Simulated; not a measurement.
Consider the substitution at a C–C bond: `CCO[SiH2]C` + NH₃ → `C[SiH2]OCN` + CH₄.

Program: an electronic-structure code. Geometries: PBE0-D4/def2-TZVP. ΔE: electronic, gas phase. CCSD(T)/CBS is the MP2 limit (def2-TZVPP, def2-QZVPP) plus CCSD(T) − MP2 in def2-TZVPP, frozen cores. This one scheme is used for every species. DFT in def2-TZVPP. HSE06 is defined as in plane-wave codes. Each species was taken in one conformer, which may not be the lowest.

Q: Is it downhill or uphill in electronic energy at CCSD(T)/CBS, and by how much? (Best estimate.)

A: Computed: Uphill: ΔE = +26.8 kJ/mol.

Q: What do these levels give: r2SCAN-D4, B97M-V, HSE06-D4, CAM-B3LYP-D4, B2PLYP, HF/def2-TZVPP? (Estimate.)

A: Computed: r2SCAN-D4 21.5, B97M-V 23.6, HSE06-D4 22.0, CAM-B3LYP-D4 21.3, B2PLYP 22.9, HF/def2-TZVPP 22.6 kJ/mol.

Largest T1 diagnostic among the species: 0.011.

At CCSD(T), def2-SVP lies −6.8 kJ/mol from the extrapolated value and def2-TZVPP −1.5 kJ/mol. Leaving LDA and LC-ωPBE aside and taking each functional with its dispersion term where it has one, the values, not all of them listed here, spread over 4.7 kJ/mol, from BLYP-D4 to PBE-QIDH.

Wall times of runs on species here (4 to 15 atoms): BLYP-D4/def2-TZVPP single point (4 runs), 0.25 to 2.2 s each; PBE0-D4/def2-TZVP vibrational analysis (4 runs), 1.7 s to 3.4 min each. They ran on 2 to 4 threads of various AMD EPYC and Intel Xeon processors (where recorded). Some hosts were shared, so the times are rough. The program was a development build.
